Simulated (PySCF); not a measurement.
## A survey of 15N NMR shifts

PySCF 2.14.0 with density-fitted response routines calculation with GFN2-xTB geometry and σ from GIAO-PBE0/pcSseg-1; one computed conformer, one averaged value for each set of equivalent atoms, relativity neglected, no solvent model.

Shieldings were converted by a linear fit to measured shifts: 15N (scatter 6.3 ppm rms vs CH3NO2, solution or neat liquid). A few per cent of atoms miss by over 2 rms, more outside the fitted compound classes.

Q: Give the 15N shifts of `C[C@](F)(C#N)S(C)(=O)=O`, `C[SiH2]N([SiH2]N)[SiH2]O[SiH3]`, `Nc1nccs1`, `CC#C/C=C/C(C#N)=C\[SiH3]`, `CC(C)N`, `CN[SiH2]O[SiH2]N([SiH3])[SiH3]`, `Cc1cc([SiH3])c2n[nH]nc2c1`.

A: 
```csv
compound,environment,δ (ppm)
C[C@](F)(C#N)S(C)(=O)=O,nitrile nitrogen,-92.6
[CH3:1][SiH2:2][N:3]([SiH2:4][NH2:5])[SiH2:6][O:7][SiH3:8],N3: nitrogen bonded to 3 Si,-369.4
[CH3:1][SiH2:2][N:3]([SiH2:4][NH2:5])[SiH2:6][O:7][SiH3:8],"N5: nitrogen bonded to Si, 2 H",-373.4
[NH2:1][c:2]1[n:3][cH:4][cH:5][s:6]1,N3: pyridine-type nitrogen of an azole,-132.4
[NH2:1][c:2]1[n:3][cH:4][cH:5][s:6]1,N1: aniline-type nitrogen,-317.6
CC#C/C=C/C(C#N)=C\[SiH3],nitrile nitrogen,-101.1
CC(C)N,amine nitrogen,-340.7
[CH3:1][NH:2][SiH2:3][O:4][SiH2:5][N:6]([SiH3:7])[SiH3:8],"N2: nitrogen bonded to C, Si, H",-377.1
[CH3:1][NH:2][SiH2:3][O:4][SiH2:5][N:6]([SiH3:7])[SiH3:8],N6: nitrogen bonded to 3 Si,-392.1
[CH3:1][c:2]1[cH:3][c:4]([SiH3:5])[c:6]2[n:7][nH:8][n:9][c:10]2[cH:11]1,N9: pyridine-type nitrogen of an azole,-73.7
[CH3:1][c:2]1[cH:3][c:4]([SiH3:5])[c:6]2[n:7][nH:8][n:9][c:10]2[cH:11]1,N7: pyridine-type nitrogen of an azole,-73.9
[CH3:1][c:2]1[cH:3][c:4]([SiH3:5])[c:6]2[n:7][nH:8][n:9][c:10]2[cH:11]1,N8: pyrrole-type ring nitrogen,-142.5
```

Timing: 7 timed runs behind this (PBE0/pcSseg-1 NMR shielding; inputs of 10 to 22 atoms) took 7.8 s to 2.6 min of wall time each (median 42 s), on one thread of Arm Neoverse V2 or Intel Xeon 6975P-C (where recorded). Some hosts were shared with other jobs.
